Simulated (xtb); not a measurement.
xtb input (GFN2-xTB):

```bash
xtb mol.xyz --gfn 2 --sp --chrg 0 --uhf 1
```
mol.xyz:
```
18

C      2.30457836    -0.00039907     0.68077579
C      1.17178385     0.01360531     0.02880527
C      0.43715751    -1.25916524    -0.36033251
C     -0.99775438    -1.24575671     0.18268626
C     -1.74374187     0.02128759    -0.23688354
C     -0.98778193     1.28130548     0.18591604
C      0.44808728     1.28425016    -0.35602467
H      2.98970253    -0.73796228     1.06938706
H      0.97819948    -2.13755229    -0.00745561
H      0.40449001    -1.31486769    -1.45522586
H     -0.96348724    -1.30211286     1.27523597
H     -1.53057828    -2.13455373    -0.16483587
H     -1.86628654     0.02289238    -1.32604102
H     -2.74940233     0.02394623     0.19037118
H     -0.95368836     1.33482311     1.27864478
H     -1.51391488     2.17450420    -0.15963709
H      0.41253718     1.34573272    -1.45063296
H      0.99845543     2.15438489     0.00053377
```

Output:

```
           -------------------------------------------------
          |                Calculation Setup                |
           -------------------------------------------------

           -------------------------------------------------
          |                 G F N 2 - x T B                 |
           -------------------------------------------------

        Reference                      10.1021/acs.jctc.8b01176
      * Hamiltonian:
        H0-scaling (s, p, d)           1.850000    2.230000    2.230000
        zeta-weighting                 0.500000
      * Dispersion:
        s8                             2.700000
        a1                             0.520000
        a2                             5.000000
        s9                             5.000000
      * Repulsion:
        kExp                           1.500000    1.000000
        rExp                           1.000000
      * Coulomb:
        alpha                          2.000000
        third order                    shell-resolved
        anisotropic                    true
        a3                             3.000000
        a5                             4.000000
        cn-shift                       1.200000
        cn-exp                         4.000000
        max-rad                        5.000000

          ...................................................
          :                      SETUP                      :
          :.................................................:
          :  # basis functions                  39          :
          :  # atomic orbitals                  39          :
          :  # shells                           25          :
          :  # electrons                        39          :
          :  max. iterations                   250          :
          :  Hamiltonian                  GFN2-xTB          :
          :  restarted?                      false          :
          :  GBSA solvation                  false          :
          :  PC potential                    false          :
          :  electronic temp.          300.0000000     K    :
          :  accuracy                    1.0000000          :
          :  -> integral cutoff          0.2500000E+02      :
          :  -> integral neglect         0.1000000E-07      :
          :  -> SCF convergence          0.1000000E-05 Eh   :
          :  -> wf. convergence          0.1000000E-03 e    :
          :  Broyden damping             0.4000000          :
          :  net charge                          0          :
          :  unpaired electrons                  1          :
          ...................................................

 iter      E             dE          RMSdq      gap      omega  full diag
   1    -20.7711002 -0.207711E+02  0.333E+00    3.61       0.0  T
   2    -20.8036698 -0.325695E-01  0.201E+00    3.39       1.0  T
   3    -20.7933308  0.103390E-01  0.119E+00    3.79       1.0  T
   4    -20.8059429 -0.126121E-01  0.518E-01    3.39       1.0  T
   5    -20.8091654 -0.322256E-02  0.723E-02    3.52       1.0  T
   6    -20.8091728 -0.740003E-05  0.388E-02    3.52       1.0  T
   7    -20.8091731 -0.289186E-06  0.857E-03    3.52       2.8  T
   8    -20.8091738 -0.659620E-06  0.289E-03    3.52       8.2  T
   9    -20.8091738 -0.334350E-07  0.452E-04    3.52      52.2  T
  10    -20.8091738 -0.185199E-09  0.233E-04    3.52     101.1  T

   *** convergence criteria satisfied after 10 iterations ***

         #    Occupation            Energy/Eh            Energy/eV
      -------------------------------------------------------------
         1        2.0000           -0.6340187             -17.2525
       ...           ...                  ...                  ...
        14        2.0000           -0.4586012             -12.4792
        15        2.0000           -0.4401890             -11.9782
        16        2.0000           -0.4317933             -11.7497
        17        2.0000           -0.4214186             -11.4674
        18        2.0000           -0.4181713             -11.3790
        19        2.0000           -0.3811998             -10.3730
        20        1.0000           -0.3106134              -8.4522 (HOMO)
        21                         -0.1813322              -4.9343 (LUMO)
        22                          0.0806300               2.1941
        23                          0.0917079               2.4955
        24                          0.0944177               2.5692
        25                          0.1028220               2.7979
       ...                                ...                  ...
        39                          0.7289361              19.8354
      -------------------------------------------------------------
                  HL-Gap            0.1292812 Eh            3.5179 eV
             Fermi-level           -0.2959397 Eh           -8.0529 eV

 SCC (total)                   0 d,  0 h,  0 min,  0.008 sec
 SCC setup                      ...        0 min,  0.000 sec (  1.262%)
 Dispersion                     ...        0 min,  0.000 sec (  1.169%)
 classical contributions        ...        0 min,  0.000 sec (  0.429%)
 integral evaluation            ...        0 min,  0.001 sec ( 14.459%)
 iterations                     ...        0 min,  0.004 sec ( 47.137%)
 molecular gradient             ...        0 min,  0.003 sec ( 33.949%)
 printout                       ...        0 min,  0.000 sec (  1.403%)

         :::::::::::::::::::::::::::::::::::::::::::::::::::::
         ::                     SUMMARY                     ::
         :::::::::::::::::::::::::::::::::::::::::::::::::::::
         :: total energy             -20.487707897803 Eh    ::
         :: gradient norm              0.027435633437 Eh/a0 ::
         :: HOMO-LUMO gap              3.517919788654 eV    ::
         ::.................................................::
         :: SCC energy               -20.809133454656 Eh    ::
         :: -> isotropic ES            0.003272978149 Eh    ::
         :: -> anisotropic ES          0.004555529869 Eh    ::
         :: -> anisotropic XC          0.013950677627 Eh    ::
         :: -> dispersion             -0.012373034840 Eh    ::
         :: repulsion energy           0.321425556854 Eh    ::
         :: add. restraining           0.000000000000 Eh    ::
         :: total charge              -0.000000000000 e     ::
         :::::::::::::::::::::::::::::::::::::::::::::::::::::

           -------------------------------------------------
          |                Property Printout                |
           -------------------------------------------------

    * Orbital Energies and Occupations

         #    Occupation            Energy/Eh            Energy/eV
      -------------------------------------------------------------
         1        2.0000           -0.6340187             -17.2525
       ...           ...                  ...                  ...
         8        2.0000           -0.5108602             -13.9012
         9        2.0000           -0.5020733             -13.6621
        10        2.0000           -0.4927439             -13.4082
        11        2.0000           -0.4868415             -13.2476
        12        2.0000           -0.4776905             -12.9986
        13        2.0000           -0.4678944             -12.7321
        14        2.0000           -0.4586012             -12.4792
        15        2.0000           -0.4401890             -11.9782
        16        2.0000           -0.4317933             -11.7497
        17        2.0000           -0.4214186             -11.4674
        18        2.0000           -0.4181713             -11.3790
        19        2.0000           -0.3811998             -10.3730
        20        1.0000           -0.3106134              -8.4522 (HOMO)
        21                         -0.1813322              -4.9343 (LUMO)
        22                          0.0806300               2.1941
        23                          0.0917079               2.4955
        24                          0.0944177               2.5692
        25                          0.1028220               2.7979
        26                          0.1149946               3.1292
        27                          0.1352867               3.6813
        28                          0.1429721               3.8905
        29                          0.1731987               4.7130
        30                          0.1810150               4.9257
        31                          0.1933283               5.2607
       ...                                ...                  ...
        39                          0.7289361              19.8354
      -------------------------------------------------------------
                  HL-Gap            0.1292812 Eh            3.5179 eV
             Fermi-level           -0.2959397 Eh           -8.0529 eV

     #   Z          covCN         q      C6AA      α(0)
     1   6 C        1.917    -0.135    34.890     9.539
     2   6 C        2.939     0.021    27.549     8.608
     3   6 C        3.807    -0.050    21.469     6.596
     4   6 C        3.803    -0.050    21.467     6.596
     5   6 C        3.802    -0.052    21.514     6.604
     6   6 C        3.803    -0.051    21.481     6.598
     7   6 C        3.808    -0.055    21.560     6.610
     8   1 H        0.926     0.043     2.405     2.425
     9   1 H        0.924     0.031     2.574     2.509
    10   1 H        0.924     0.040     2.446     2.446
    11   1 H        0.924     0.033     2.545     2.495
    12   1 H        0.924     0.030     2.583     2.513
    13   1 H        0.924     0.030     2.581     2.512
    14   1 H        0.924     0.027     2.631     2.536
    15   1 H        0.924     0.032     2.554     2.499
    16   1 H        0.924     0.028     2.610     2.527
    17   1 H        0.924     0.037     2.485     2.465
    18   1 H        0.925     0.040     2.455     2.450

 Mol. C6AA /au·bohr⁶  :       2679.472774
 Mol. C8AA /au·bohr⁸  :      60100.015174
 Mol. α(0) /au        :         78.529374

Wiberg/Mayer (AO) data.
largest (>0.10) Wiberg bond orders for each atom

 ---------------------------------------------------------------------------
     #   Z sym  total        # sym  WBO       # sym  WBO       # sym  WBO
 ---------------------------------------------------------------------------
     1   6 C    3.235 --     2 C    2.032     8 H    0.973
     2   6 C    3.983 --     1 C    2.032     7 C    0.985     3 C    0.933
     3   6 C    3.987 --     4 C    0.997     9 H    0.978    10 H    0.962
                             2 C    0.933
     4   6 C    3.997 --     5 C    1.009     3 C    0.997    11 H    0.978
                            12 H    0.972
     5   6 C    3.998 --     4 C    1.009     6 C    1.009    13 H    0.978
                            14 H    0.977
     6   6 C    3.998 --     5 C    1.009     7 C    0.997    15 H    0.978
                            16 H    0.976
     7   6 C    3.996 --     6 C    0.997     2 C    0.985    18 H    0.977
                            17 H    0.964
     8   1 H    0.997 --     1 C    0.973
     9   1 H    0.999 --     3 C    0.978
    10   1 H    0.998 --     3 C    0.962
    11   1 H    0.999 --     4 C    0.978
    12   1 H    0.999 --     4 C    0.972
    13   1 H    0.999 --     5 C    0.978
    14   1 H    0.999 --     5 C    0.977
    15   1 H    0.999 --     6 C    0.978
    16   1 H    0.999 --     6 C    0.976
    17   1 H    0.999 --     7 C    0.964
    18   1 H    0.998 --     7 C    0.977
 ---------------------------------------------------------------------------

Topologies differ in total number of bonds
Writing topology from bond orders to xtbtopo.mol

molecular dipole:
                 x           y           z       tot (Debye)
Note: The following floating-point exceptions are signalling: IEEE_UNDERFLOW_FLAG IEEE_DENORMAL
normal termination of xtb
 q only:       -0.365      -0.053      -0.165
   full:       -0.432      -0.215      -0.206       1.334
molecular quadrupole (traceless):
                xx          xy          yy          xz          yz          zz
 q only:       -1.457      -0.388       1.388      -0.584      -0.145       0.069
  q+dip:       -1.875      -1.850       1.143       0.686      -0.701       0.733
   full:       -2.086      -1.554       1.542      -0.256      -0.532       0.544

           -------------------------------------------------
          | TOTAL ENERGY              -20.487707897803 Eh   |
          | GRADIENT NORM               0.027435633437 Eh/α |
          | HOMO-LUMO GAP               3.517919788654 eV   |
           -------------------------------------------------

------------------------------------------------------------------------
------------------------------------------------------------------------
 total:
 SCF:
```
